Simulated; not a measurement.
Results of a calculation; reference values are marked as such.
Question: Ionisation of Bh, [Rn] 5f14 6d5 7s2, to Bh+, [Rn] 5f14 6d4 7s2, under several functionals. Non-relativistic Kohn-Sham, spin-polarised, spherical densities, point nucleus; open shells are filled with parallel spins first (spin-orbit coupling, left out, can overturn this in heavy ions); a radial shooting solver on a logarithmic mesh with Libxc functionals. The NIST Atomic Spectra Database gives 7.7 eV (semi-empirical). Rank these functionals by the error of their Delta-SCF ionisation energy: RPBE; LDA (Slater exchange, Perdew-Zunger correlation); LDA (Slater exchange, VWN5 correlation); exchange-only PBE; SOGGA; MS2 meta-GGA; PW91.

Answer: From best to worst: exchange-only PBE 11.958 eV (+4.258); SOGGA 12.708 eV (+5.008); RPBE 12.737 eV (+5.037); PW91 12.782 eV (+5.082); LDA (Slater exchange, Perdew-Zunger correlation) 12.787 eV (+5.087); LDA (Slater exchange, VWN5 correlation) 12.844 eV (+5.144); MS2 meta-GGA 12.869 eV (+5.169). Relativity is left out here, which matters for elements this heavy. Open shells are spherical and high-spin; term and fine-structure splittings are not resolved.

Time and hardware: 14 timed runs behind this took 0.26 to 0.43 s of wall time each (median 0.27 s), on one thread (processor not recorded).
